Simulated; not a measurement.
Results of a calculation; reference values are marked as such.
Rg, 111 electrons, occupied as [Rn] 5f14 6d10 7s1 (a chosen configuration; the ground configuration is not known). Level of theory: scalar-relativistic Kohn-Sham, LDA (Slater exchange, VWN5 correlation), spin-polarised, spherical densities, finite nucleus; open shells are filled with parallel spins first (spin-orbit coupling, left out, can overturn this in heavy ions); Fermi nuclear charge, rms radius 6.05 fm (estimated from 0.836 A^(1/3) + 0.57 fm); hard spherical wall at 10 bohr (a radial shooting solver on a logarithmic mesh with Libxc functionals).

Normalised radial functions P(r) = r R(r), r in bohr:

```
   r/bohr * 6p up, o 6d down, + 7p up (the largest magnitude, 1.1, reaches the edge; | marks zero, & curves that meet)
 0.001901                             &
 0.002213                             &
 0.002597                             &*
 0.003048                             &*
 0.003576                             &*
 0.004197                             &*
 0.004925                             &*
 0.005734                             & *
 0.006728                             & *
 0.007896                             o+ *
 0.009266                             o+ *
  0.01087                             o+  *
  0.01276                             o+  *
  0.01497                             |&   *
  0.01743                             |&   *
  0.02046                             |&    *
  0.02401                             |&    *
  0.02817                             |+o  *
  0.03306                             |+ o*
   0.0388                             |+*o
  0.04517                             &   o
    0.053                           *+|    o
   0.0622                        *   +|    o
  0.07299                      *    + |    o
  0.08566                     *     + |   o
   0.1005                       *    +|  o
    0.117                          * +o
   0.1373                           o + *
   0.1612                        o    | +    *
   0.1891                       o     | +       *
   0.2219                       o     | +       *
   0.2604                         o   |+   *
   0.3032                           *+o
   0.3558                   *       + |    o
   0.4175              *           +  |       o
     0.49                *         +  |         o
    0.575                       *    +|       o
   0.6747                             | +o  *
   0.7918                         o   |   +            *
   0.9218                  o          |    +                  *
    1.082             o               |    +                     *
    1.269          o                  |  +                     *
     1.49         o                   +                   *
    1.748          o              +   |             *
    2.052             o        +      |       *
    2.388                o  +         |   *
    2.803                 + o         | *
    3.289                +     o      |*
     3.86                +       o    *
    4.529                 +        o  *
    5.315                   +       o *
    6.188                     +      o*
    7.261                        +    &
    8.521                          +  &
       10                             &
```

6p up: eigenvalue -56.492 eV, 4 radial nodes at r = 0.0459, 0.130, 0.291, 0.625 bohr, <r> = 1.20 bohr, 90 % of the charge inside 1.71 bohr. 6d down: eigenvalue -6.427 eV, 3 radial nodes at r = 0.120, 0.306, 0.723 bohr, <r> = 1.85 bohr, 90 % of the charge inside 2.88 bohr. 7p up (empty): eigenvalue -0.919 eV, 5 radial nodes at r = 0.0459, 0.130, 0.289, 0.611, 1.46 bohr, <r> = 4.20 bohr, 90 % of the charge inside 6.30 bohr.

The calculation behind this took 0.41 s (wall time) on one thread (processor not recorded).
